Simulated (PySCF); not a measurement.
# A survey of ¹⁷O NMR shifts

[PySCF 2.14: PBE0/pcSseg-1 with gauge-including orbitals; structure optimised with GFN2-xTB; non-relativistic Hamiltonian; a single conformation; fast rotation and ring inversion assumed for equivalent nuclei; no solvent]

Shieldings were converted by a linear fit to measured shifts: ¹⁷O: δ = 266.70 − 0.911σ (rms 10.7 ppm, 155 shifts, 12.2 ppm with the 3 outliers that the fit left out vs liquid water, solution or neat liquid). A few per cent of atoms miss by over 2 rms, more outside the fitted compound classes.

Q: Give the ¹⁷O shifts of `C=NC1=CCOS(=O)(=O)C1`, `CC(C)CS(=O)(=O)Cl`, `C=Cc1cc(OC)sc1[SiH3]`, `C=CO[Si@H](C#CC)SC=C`, `CC(C)(C)C[C@H](F)C(=O)Cl`.

A: 
```json
{"compound": "[CH2:1]=[N:2][C:3]1=[CH:4][CH2:5][O:6][S:7](=[O:8])(=[O:9])[CH2:10]1", "environment": "O8/9: S=O oxygen (×2)", "δ (ppm)": "162.5"}
{"compound": "[CH2:1]=[N:2][C:3]1=[CH:4][CH2:5][O:6][S:7](=[O:8])(=[O:9])[CH2:10]1", "environment": "O6: oxygen bonded to C, S, in a 6-membered ring", "δ (ppm)": "119.3"}
{"compound": "CC(C)CS(=O)(=O)Cl", "environment": "S=O oxygen (×2)", "δ (ppm)": "243.0"}
{"compound": "C=Cc1cc(OC)sc1[SiH3]", "environment": "ether oxygen", "δ (ppm)": "57.7"}
{"compound": "C=CO[Si@H](C#CC)SC=C", "environment": "oxygen bonded to C, Si", "δ (ppm)": "67.5"}
{"compound": "CC(C)(C)C[C@H](F)C(=O)Cl", "environment": "carbonyl oxygen", "δ (ppm)": "496.0"}
```

Q: Order these by ¹⁷O shift, lowest first.
A. COC1=C[C@@H]2C(S[SiH3])=C[C@H]12
B. CC(C)C[C@](C)(F)C(=O)Cl
C. CC(C)(C)S(=O)(=O)Cl
D. CC#C/C=C\[Si@H]1OCCS1

A: D (6.7 ppm, oxygen bonded to C, Si, in a 5-membered ring), A (61.5 ppm, ether oxygen), C (213.9 ppm, S=O oxygen), B (498.4 ppm, carbonyl oxygen).

Cost: 9 timed runs behind this (PBE0/pcSseg-1 NMR shielding; inputs of 17 to 22 atoms) took 37 to 97 s of wall time each (median 74 s), on one thread of various Arm Neoverse and Intel Xeon processors (where recorded). Some hosts were shared with other jobs, which can slow a run.
